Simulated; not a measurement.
Problem. These are the eigenvalues of the occupied orbitals of an atom or ion with whole-number occupations (eV). All-electron calculation, Dirac Kohn-Sham, HCTH/407, spin-unpolarised, spherical densities, finite nucleus; Fermi nuclear charge, rms radius of each element as measured or else 0.836 A^(1/3) + 0.57 fm. Program: a radial shooting solver on a logarithmic mesh with Libxc functionals.

1s1/2: -95696.30
2s1/2: -17385.39
2p1/2: -16734.97
2p3/2: -14135.70
3s1/2: -4279.436
3p1/2: -3982.008
3p3/2: -3395.685
3d3/2: -2907.218
3d5/2: -2783.674
4s1/2: -1044.405
4p1/2: -913.3264
4p3/2: -766.5826
4d3/2: -552.9326
4d5/2: -525.4968
4f5/2: -246.5054
4f7/2: -239.9538
5s1/2: -232.7490
5p1/2: -185.6580
5p3/2: -155.5021
5d3/2: -87.7790
5d5/2: -83.6802
6p1/2: -47.4406
6p3/2: -42.5235

Which element is it, and in what charge state? The configuration may be excited. Open shells, if any, are shared by 2j + 1.

Solution. Z = 85, astatine, charge +4: At4+ in [Xe] 4f14 5d10 6p3. The list shows which subshells hold electrons but not how many an open one holds; the 1s level, -3516.8 hartree, gives Z - s = 83.9 by -(Z - s)^2/2, which with screening and relativity narrows Z to a few neighbours, and the depths of the outer levels then fix element, charge and occupations together.

The calculation behind this took 0.2 s (wall time) on one thread (processor not recorded).
